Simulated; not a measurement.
A geometry optimisation was started from the structure below. H9N3Si3 (intended: SMILES N1[SiH2]N[SiH2]N[SiH2]1), unrefined distance-geometry conformer 3.

```xyz
15

Si    -0.3760    -0.8597     1.3443
N      1.1018    -1.1931     0.4645
Si     1.2548    -0.4208    -1.1130
N      0.7603     1.3012    -1.0917
Si    -0.9515     1.3005    -0.5351
N     -0.8925     0.8235     1.1758
H     -0.0881    -1.0740     2.7824
H     -1.4359    -1.8214     1.0015
H      1.1490    -2.2372     0.2975
H      0.4710    -1.1140    -2.1321
H      2.6835    -0.4193    -1.5050
H      1.3186     1.7489    -0.3160
H     -1.6686     0.3170    -1.3648
H     -1.5915     2.5960    -0.7072
H     -1.7349     1.0525     1.6990
```
Charge 0, spin multiplicity 1.

Q: Where does a relaxation with B3LYP (VWN5)/def2-TZVP, restricted take it?

A: After 17 energy evaluations the energy has fallen by 86.2 kJ/mol and the intended bonds are there. The end point (Cs): minimum.

Final geometry:
Bonds (Å): Si1–N2 1.734, Si1–N6 1.727, Si1–H7 1.487, Si1–H8 1.486, N2–Si3 1.735, N2–H9 1.011, Si3–N4 1.727, Si3–H10 1.486, Si3–H11 1.487, N4–Si5 1.736, N4–H12 1.010, Si5–N6 1.736, Si5–H13 1.481, Si5–H14 1.483, N6–H15 1.010; angles (°): N2–Si1–N6 105.4, N2–Si1–H7 114.9, N2–Si1–H8 106.2, N6–Si1–H7 108.3, N6–Si1–H8 115.1, H7–Si1–H8 107.1, Si1–N2–Si3 130.3, Si1–N2–H9 114.8, Si3–N2–H9 114.8, N2–Si3–N4 105.4, N2–Si3–H10 106.2, N2–Si3–H11 114.9, N4–Si3–H10 115.1, N4–Si3–H11 108.3, H10–Si3–H11 107.2, Si3–N4–Si5 122.8, Si3–N4–H12 118.0, Si5–N4–H12 117.2, N4–Si5–N6 109.9, N4–Si5–H13 109.8, N4–Si5–H14 108.8, N6–Si5–H13 109.9, N6–Si5–H14 108.8, H13–Si5–H14 109.5, Si1–N6–Si5 122.8, Si1–N6–H15 118.0, Si5–N6–H15 117.2.

Bonds are judged by distance (1.2 times the sum of covalent radii, 1.32 for bridging hydrogen, 1.5 where pieces are held stiffly; atoms across a flat four-ring of two O, N, S or halogen bridges, and doubly bridged s-block atoms, are not joined).
